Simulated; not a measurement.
The zirconium ion Zr2+, 38 electrons, occupied as [Ar] 3d10 4s1.75 4p6 4d2 5s0.25 (fractional occupations, a model configuration).

Calculated with a radial shooting solver on a logarithmic mesh with Libxc functionals: scalar-relativistic Kohn-Sham, BLYP, spin-polarised, spherical densities, point nucleus; open shells are filled with parallel spins first (spin-orbit coupling, left out, can overturn this in heavy ions).

Energy parts (hartree):
total: -3597.84782
kinetic: 3699.58018
electron-nucleus: -8640.03422
Hartree: 1456.62158
exchange-correlation: -114.01536

Orbitals (lengths in bohr, moments of r in powers of bohr; r(90%) holds 90 % of the orbital's charge):
| orbital | occ. | eigenvalue (hartree) | <r^4> | r(90%) |
|---|---|---|---|---|
| 1s up | 1 | -655.8119 | 8.869e-06 | 0.0664 |
| 1s down | 1 | -655.8101 | 8.869e-06 | 0.0664 |
| 2s up | 1 | -91.39353 | 0.001674 | 0.251 |
| 2s down | 1 | -91.38552 | 0.001673 | 0.251 |
| 2p up | 3 | -81.57726 | 0.001201 | 0.231 |
| 2p down | 3 | -81.57091 | 0.001201 | 0.231 |
| 3s up | 1 | -15.47369 | 0.09065 | 0.679 |
| 3s down | 1 | -15.46752 | 0.09057 | 0.679 |
| 3p up | 3 | -12.27722 | 0.1021 | 0.700 |
| 3p down | 3 | -12.27053 | 0.1019 | 0.700 |
| 3d up | 5 | -7.02862 | 0.1218 | 0.728 |
| 3d down | 5 | -7.01958 | 0.1212 | 0.728 |
| 4s up | 1 | -2.60764 | 4.157 | 1.76 |
| 4s down | 0.75 | -2.55532 | 4.118 | 1.76 |
| 4p up | 3 | -1.79242 | 7.053 | 2.01 |
| 4p down | 3 | -1.73605 | 7.049 | 2.01 |
| 4d up | 2 | -0.69111 | 37.78 | 3.07 |
| 4d down | 0 | -0.63662 | 42.42 | 3.17 |
| 5s up | 0.25 | -0.62474 | 170.5 | 4.46 |

The highest occupied level is 5s up at -17.000 eV. The configuration is held as typed, so some empty levels lie below it. Spin moment in Bohr magnetons: 2.5.

Cost: the run behind this took 0.19 s on one thread (processor not recorded).
